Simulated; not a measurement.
Vertical singlet–triplet gap (eV) of eight silicon and germanium compounds: PBE beside PBE0, computed with an electronic-structure code for isolated molecules in the bases named; differences from unrounded values. The eight are the first of their class met in an unordered collection, after screening for sound electronic states; none was chosen by its value. Functionals give these values as differences of separate SCF runs (ΔSCF), EOM-CCSD as a root; each molecule has one DFT geometry for both levels.

```tsv
molecule	basis	PBE0	PBE	difference
N-methyl-N-silylethenamine (C3H9NSi), SMILES C=CN(C)[SiH3]	def2-TZVPD	3.79	3.82	0.03
ClH5OSi2, SMILES O[Si@@H]([SiH3])Cl	def2-SVPD	5.91	5.52	-0.39
C₄H₉NSi, SMILES N[SiH2]C1=CCC1	def2-SVPD	3.85	3.99	0.13
CH9NO2Si2, SMILES CN[SiH2]O[SiH2]O	def2-SVPD	5.87	5.58	-0.28
Si(F)2(H)(NCO) (CHF2NOSi), SMILES O=C=N[SiH](F)F	def2-SVPD	6.64	6.50	-0.15
ClFH5NSi2, SMILES N[SiH2][Si@H](F)Cl	def2-SVPD	4.79	4.37	-0.41
CH7ClSi2, SMILES C[SiH2][SiH2]Cl	def2-SVPD	5.42	5.08	-0.34
GeH6O2Si, SMILES O[SiH2][GeH2][OH]	def2-SVPD	5.31	4.98	-0.33
```

PBE lies below PBE0 in 6 and above it in 2 of the eight; the mean signed difference is -0.22 and the largest -0.41 eV.
